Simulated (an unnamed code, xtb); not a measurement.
Two isomers of CH4FO2Si

We compare a, `CO[Si](O)F`, a doublet, with b, `[CH2][Si](O)(O)F`, a doublet. Both are isolated molecules in the gas phase, relaxed with B3LYP-D3(BJ)/def2-SVP; the shapes shown needn't be the lowest conformers.

a (Å):

```yaml
atoms:
  - { symbol: C, position_ang: [1.8244, 1.8219, -0.4469] }
  - { symbol: F, position_ang: [-0.8623, 1.7876, 2.4699] }
  - { symbol: O, position_ang: [0.8046, 2.1175, 0.4870] }
  - { symbol: O, position_ang: [0.5885, -0.3077, 1.5561] }
  - { symbol: Si, position_ang: [-0.2742, 1.0550, 1.1411] }
  - { symbol: H, position_ang: [2.5773, 2.6233, -0.3996] }
  - { symbol: H, position_ang: [2.3163, 0.8601, -0.2238] }
  - { symbol: H, position_ang: [1.4255, 1.7851, -1.4761] }
  - { symbol: H, position_ang: [0.0891, -1.0735, 1.8654] }
```

b (Å):

```xyz
9

C     0.5304    0.4443    1.7050
F     3.1078    0.7548    0.6864
O     1.0714    0.5099   -1.0763
O     2.0384   -1.6013    0.1976
Si    1.6958    0.0122    0.3604
H    -0.5510    0.3043    1.6055
H     0.8654    0.8373    2.6706
H     1.4571    0.1225   -1.8715
H     2.6270   -2.0016    0.8480
```

Runs give these differences E(b) − E(a): GFN2-xTB +6.9 kcal/mol; HF/STO-3G −7.2 kcal/mol (at GFN2-xTB geometries); r2SCAN-D4/def2-SVP −18.9 kcal/mol (at GFN2-xTB geometries).

Q: Which of the two would you expect CCSD(T)/def2-SVP + ΔMP2/def2-TZVPP electronic energies to favour?

A: Structure b; the calculation gives E(b) − E(a) = −20.0 kcal/mol.

Level by level:

| level | geometry | E(b) − E(a) (kcal/mol) | departure from the last row (kcal/mol) | job, with rough time for the two |
| --- | --- | --- | --- | --- |
| GFN2-xTB | GFN2-xTB | +6.9 | +26.9 | optimisation |
| HF/STO-3G | GFN2-xTB | −7.2 | +12.8 | single point, 0.28 s |
| r2SCAN-D4/def2-SVP | GFN2-xTB | −18.9 | +1.2 | single point, 5 s |
| B3LYP-D3(BJ)/def2-SVP | B3LYP-D3(BJ)/def2-SVP | −15.0 | +5.0 | optimisation, 3 min |
| HF/def2-SVP | B3LYP-D3(BJ)/def2-SVP | −24.5 | −4.4 | part of the CCSD(T) run |
| MP2/def2-SVP | B3LYP-D3(BJ)/def2-SVP | −17.0 | +3.0 | part of the CCSD(T) run |
| CCSD(T)/def2-SVP | B3LYP-D3(BJ)/def2-SVP | −17.3 | +2.7 | single point |
| CCSD(T)/def2-SVP + ΔMP2/def2-TZVPP | B3LYP-D3(BJ)/def2-SVP | −20.0 |  | single point, 47 s |

As drawn, b has 1 C–Si, 1 O–H in place of 1 C–O, 1 C–H.

GFN2-xTB puts the two in the other order. The largest departure from CCSD(T)/def2-SVP + ΔMP2/def2-TZVPP is that of GFN2-xTB, 26.9 kcal/mol. The last row adds to CCSD(T) the change of the MP2 difference between the two basis sets, here −2.7 kcal/mol.

With harmonic frequencies from B3LYP-D3(BJ)/def2-SVP (ideal gas, rigid rotor, one conformer each, 298.15 K, 1 atm): the zero-point term adds −2.7 kcal/mol; ΔH is −22.5 and ΔG −22.3 kcal/mol.

Open shells are spin-unrestricted. The correlated steps freeze 9 core orbitals. Run with the unnamed code, xtb 6.7.1; the last row on 2 threads of Arm Neoverse V2 on a shared host.
